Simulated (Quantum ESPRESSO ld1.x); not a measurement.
Bk52+, 45 electrons, occupied as [Kr] 4d8 7f1 (not the ground configuration).

Method: Dirac Kohn-Sham, relativistic LDA (MacDonald-Vosko exchange, VWN5 correlation), spin-unpolarised, spherical densities, point nucleus; open shells fill j = l - 1/2 first; computed with ld1.x of Quantum ESPRESSO 7.5.

Energy parts (Ry):
total: -60267.72
kinetic: 77032.47
electron-nucleus: -149058.70
Hartree: 12392.48
exchange-correlation: -633.97

Orbitals (lengths in bohr, moments of r in powers of bohr; <r^-3> diverges for s and p1/2; r(max) is where P^2 peaks):
orbital,occ.,eigenvalue (Ry),<r^4>,r(max),<r^-3>
1s1/2,2,-9821.36,1.491e-07,0.0074,-
2s1/2,2,-2033.39,0.00001965,0.045,-
2p1/2,2,-1970.36,0.00001108,0.032,-
2p3/2,4,-1608.74,0.00002282,0.041,42430
3s1/2,2,-665.248,0.0006710,0.126,-
3p1/2,2,-637.331,0.0005622,0.117,-
3p3/2,4,-551.028,0.0009316,0.136,11050
3d3/2,4,-508.995,0.0005735,0.104,1977
3d5/2,6,-491.868,0.0006597,0.108,1478
4s1/2,2,-297.368,0.01033,0.272,-
4p1/2,2,-284.841,0.009986,0.265,-
4p3/2,4,-257.044,0.01470,0.297,3695
4d3/2,4,-238.239,0.01315,0.278,659.2
4d5/2,4,-232.742,0.01449,0.287,483.9
7f5/2,1,-61.9031,3.068,1.29,19.75
7f7/2,0,-61.6442,3.122,1.29,18.43

The highest occupied level is 7f5/2 at -842.23 eV. Summed over all electrons, <r^2> = 3.438 bohr^2, which gives a Langevin (diamagnetic) susceptibility term of -2.72 x 10^-6 cm^3/mol. The density falls to 0.001 e/bohr^3 at r = 1.99 bohr.

Run time: the run behind this needed 1.2 s (wall time) on one thread (processor not recorded).
